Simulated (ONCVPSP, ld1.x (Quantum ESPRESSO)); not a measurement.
**Hardness and transferability of assorted potentials**

Generated with ld1.x 7.5 (TM, RRKJ, ultrasoft, PAW), atompaw 4.2 or ONCVPSP 4.0.1. The cutoff is in Ry: for ld1.x and atompaw files where the sum of valence levels is converged to 10 mRy in a Bessel basis, for ONCV files where the hardest occupied wave has 1 mHa per electron of residual kinetic energy. The error is the largest all-electron minus pseudo excitation energy over each file’s own test configurations (ionisations up to +4, promotions, holes and added fractions of an electron), all of which were solved. The labels leave out finer settings (local radius, basis sizes, second energies), which also bear on the numbers. Spin-polarised tests are not counted. The rows are a selection from randomly drawn settings: files with unsolved tests, undetermined cutoffs or missed reference levels are left out.

A true bound ghost makes a file unfit for plane-wave use even where its test errors are small: the radial tests pick states by their node count and pass the ghost by.

```csv
element,potential,cutoff (Ry),largest error (meV),bound ghosts
Cu,"ONCV, PBEsol, scalar-relativistic, rc 0.95/1.15/1.50 (spd), local smoothed, core correction yes, reference 3s2 3p6 3d9, qcut 16.3/10.4/11, projectors 3/1/2",162,+83,none
Ag,"ONCV, PBE, scalar-relativistic, rc 1.70/1.15/1.45 (spd), local smoothed, core correction yes, reference 4s2 4p6 4d10 5s0.5, qcut 9.3/8.2/8.8, projectors 2/2/2",62,-305,none
Sb,"ONCV, LDA (Perdew-Wang 92), fully relativistic, rc 1.40/1.35/1.55 (spd), local smoothed, core correction yes, reference 4s2 4p6 4d10 5s2 5p2.5, qcut 10.4/8.6/12.2, projectors 2/2/2",86,-0.9,none
Tb,"ONCV, PBE, scalar-relativistic, rc 2.00/1.55/3.35 (spd), local smoothed, core correction no, reference 5s2 5p6 5d1 6s1.5, qcut 6.8/4.5/4.9, projectors 2/2/2",145,-378,s
Np,"ONCV, PBE, scalar-relativistic, rc 2.55/2.85/3.25/1.35 (spdf), local smoothed, core correction yes, reference 5f4 6s2 6p6 6d1 7s0.5, qcut 5.6/4.5/4.3/9.5, projectors 2/2/2/2",94,+6.6,s
```

(1) Fill in the row for Zn: ONCV, LDA (Perdew-Wang 92), scalar-relativistic, rc 1.10/1.35/1.25 (spd), local smoothed, core correction no, reference 3s2 3p6 3d10 4s1.5 4p0.5, qcut 9.4/8/10.1, projectors 2/2/1.

(2) Fill in the row for Cr: TM, PBEsol, non-relativistic, rc 2.20/3.10/1.45 (spd), local s, core correction yes, reference 3d4 4s2 4p0.

(3) Fill in the row for Tc: ONCV, PBE, non-relativistic, rc 1.90/1.35/1.45 (spd), local smoothed, core correction yes, reference 4s2 4p6 4d5 5s1, qcut 7.6/6.5/6.6, projectors 2/2/2.

Results:

(1) cutoff 156 Ry, largest error +23 meV, bound ghosts: none.

(2) cutoff 100 Ry, largest error -661 meV, bound ghosts: none.

(3) cutoff 64 Ry, largest error -191 meV, bound ghosts: none.

Timing: 8 timed runs behind this took 1.7 to 5.6 s of wall time each (median 3.7 s), on one thread (processor not recorded).
